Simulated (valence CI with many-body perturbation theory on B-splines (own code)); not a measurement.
Results of a calculation; reference values are marked as such.
**Hyperfine factors and g values of Fr53+**

Level of theory: relativistic CI+MBPT: six valence electrons over a frozen Dirac-Fock core [Ar] 3d10, radial functions for each j: 9 s, 9 p, 8 d, 6 f, 3 g, 1 h, with the one-electron correlation potential Σ1, the two-electron term Σ2, the three-electron term Σ3, Breit, model QED; selected CI, second order for the rest, scaled by the run's own slope (own B-spline code, finite nucleus).

No measured spectrum was set against this ion. As an estimate, large intervals hold to a few tenths of a per cent, small ones and those within an open d or f shell to about a per cent. Among the levels kept, up to 620 cm⁻¹ of a level comes from second order outside the variational space, and about a tenth of that is noise between levels of different J, which matters for small intervals.

A/g_I is the dipole constant over the nuclear g factor μ/I (μ in nuclear magnetons, uniformly magnetised nucleus), B/Q the quadrupole constant per barn. Both hold the static response of the core; the bare values leave it out. Large factors of s and p1/2 electrons are usually good to 5 to 10 %; those of open d and f shells near neutrality can be off by tens of per cent, and small factors of p3/2, d and f electrons come from cancelling terms and can be off by a factor of two or in sign, in half-filled shells by more. B is blank for J = 1/2, where it vanishes, and for nearly pure S terms. Energies count from the lowest level. Levels with J = 0 are left out.

Levels are named by their leading jj configuration (3d3/2^4 stands for four electrons in 3d with j = 3/2), which in mixed levels can hold well under half, so a name can repeat and another be missing. Letters in brackets count levels of one name in rising energy.

| Level | E (Ry) | g | A/g_I (MHz) | A/g_I bare | B/Q (MHz/b) | B/Q bare |
| --- | --- | --- | --- | --- | --- | --- |
| (4s^2 4p1/2^2 4p3/2^2) J=2 | 0.000 | 1.335 | 108000 | 104000 | 15500 | 15100 |
| (4s^2 4p1/2^2 4p3/2 4d3/2) J=2 | 14.758 | 1.046 | 82000 | 80100 | -3370 | -3240 |
| (4s^2 4p1/2^2 4p3/2 4d3/2) J=1 | 15.096 | 1.110 | 75200 | 73600 | -102000 | -99400 |
| (4s^2 4p1/2^2 4p3/2 4d3/2) J=3 | 15.136 | 1.091 | 80100 | 78300 | 244000 | 238000 |
| (4s^2 4p1/2 4p3/2^3) J=1 | 16.406 | 1.495 | -182000 | -178000 | -113000 | -110000 |
| (4s^2 4p1/2 4p3/2^3) J=2 | 16.810 | 1.151 | 400000 | 388000 | -243000 | -236000 |
| (4s^2 4p1/2^2 4p3/2 4d5/2) J=4 | 18.364 | 1.254 | 52500 | 51400 | 248000 | 242000 |
| (4s^2 4p1/2^2 4p3/2 4d5/2) J=2 | 18.705 | 1.240 | 40500 | 40300 | -147000 | -143000 |
| (4s^2 4p1/2^2 4p3/2 4d5/2) J=3 | 19.677 | 1.205 | 46900 | 46100 | -5770 | -5170 |
| (4s^2 4p1/2^2 4p3/2 4d5/2) J=1 | 20.043 | 1.055 | -47200 | -43300 | 31100 | 30400 |
| (4s 4p1/2^2 4p3/2^3) J=2 | 26.633 | 1.481 | 946000 | 919000 | -221000 | -215000 |
| (4s 4p1/2^2 4p3/2^3) J=1 | 27.788 | 1.176 | -697000 | -678000 | -86200 | -83900 |
| (4s^2 4p1/2^2 4d3/2^2) J=2 | 29.803 | 0.763 | 54800 | 55000 | 1650 | 1620 |
| (4s^2 4p1/2 4p3/2^2 4d3/2) J=2 [a] | 30.742 | 1.032 | 212000 | 207000 | -115000 | -112000 |
| (4s^2 4p1/2 4p3/2^2 4d3/2) J=1 [a] | 30.748 | 1.004 | 178000 | 173000 | -30100 | -29600 |
| (4s^2 4p1/2 4p3/2^2 4d3/2) J=3 [a] | 31.103 | 1.076 | 206000 | 201000 | -68.7 | 180 |
| (4s^2 4p1/2 4p3/2^2 4d3/2) J=4 | 31.461 | 1.049 | 233000 | 227000 | 38900 | 38600 |
| (4s^2 4p1/2 4p3/2^2 4d3/2) J=2 [b] | 31.988 | 0.810 | 326000 | 318000 | 129000 | 126000 |
| (4s^2 4p1/2 4p3/2^2 4d3/2) J=3 [b] | 32.771 | 1.184 | 15400 | 15000 | 27200 | 26700 |
| (4s^2 4p1/2 4p3/2^2 4d3/2) J=2 [c] | 32.893 | 1.258 | 140000 | 136000 | -600 | -976 |
| (4s^2 4p1/2 4p3/2^2 4d3/2) J=1 [b] | 33.022 | 1.528 | 279000 | 269000 | 17400 | 17000 |
| (4s^2 4p1/2^2 4d3/2 4d5/2) J=3 | 33.658 | 1.076 | 33200 | 33500 | 7360 | 7240 |
| (4s^2 4p1/2 4p3/2^2 4d3/2) J=1 [c] | 33.690 | 0.861 | -261000 | -252000 | 12300 | 12300 |
| (4s^2 4p1/2^2 4d3/2 4d5/2) J=4 | 33.929 | 1.045 | 37300 | 37400 | 84200 | 82800 |
| (4s^2 4p1/2^2 4d3/2 4d5/2) J=2 | 34.033 | 1.151 | 30700 | 31000 | -23400 | -23200 |
| (4s^2 4p1/2 4p3/2^2 4d5/2) J=3 [a] | 34.206 | 1.307 | -93800 | -91100 | 28500 | 28000 |
| (4s^2 4p1/2 4p3/2^2 4d5/2) J=4 [a] | 34.222 | 1.301 | -52900 | -51300 | 76500 | 75000 |
| (4s^2 4p1/2^2 4d3/2 4d5/2) J=1 | 34.258 | 1.516 | 9480 | 9710 | 11600 | 11500 |
| (4s^2 4p1/2 4p3/2^2 4d5/2) J=4 [b] | 34.761 | 1.178 | 201000 | 196000 | 5680 | 5790 |
| (4s^2 4p1/2 4p3/2^2 4d5/2) J=5 | 34.908 | 1.193 | 181000 | 176000 | 46200 | 45500 |
| (4s^2 4p1/2 4p3/2^2 4d5/2) J=1 | 34.925 | 0.923 | 588000 | 574000 | 4560 | 4480 |
| (4s^2 4p1/2^2 4p3/2 4f5/2) J=3 | 35.442 | 0.979 | 29200 | 29000 | -49800 | -49000 |
| (4s^2 4p1/2 4p3/2^2 4d5/2) J=2 [a] | 35.637 | 1.283 | -171000 | -166000 | 206000 | 201000 |
| (4s^2 4p1/2^2 4p3/2 4f5/2) J=2 | 35.774 | 0.929 | 13400 | 14200 | -143000 | -139000 |

Cost: the run behind this took 14 min of wall time on one thread of Intel Xeon at 2.3 GHz. The host was shared, so the time is rough.
